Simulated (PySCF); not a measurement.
Computed with PBE-D3(BJ)/def2-TZVP // PBE0-D3(BJ)/def2-SVP run with PySCF. Gas-phase values, no solvent. Excitations are Tamm–Dancoff values on a coarser integration grid. The basis has no diffuse functions, so Rydberg states are missing or too high.

Reference species (SMILES): `o1c2c(cccc2)cc1` (neutral, multiplicity 1).

```yaml
S1 excitation (TDA): 4.78 eV
LUMO: -1.54 eV
```

Changed species: `c1cc2c(C=C[SiH2]2)cc1` (E = [SiH2]; the reference has E = O).

Q: What does the change do to the S1 excitation (TDA) and LUMO?

A: the S1 excitation (TDA) falls by 0.64 eV, to 4.14 eV; the LUMO decreases by 0.76 eV, to -2.30 eV.
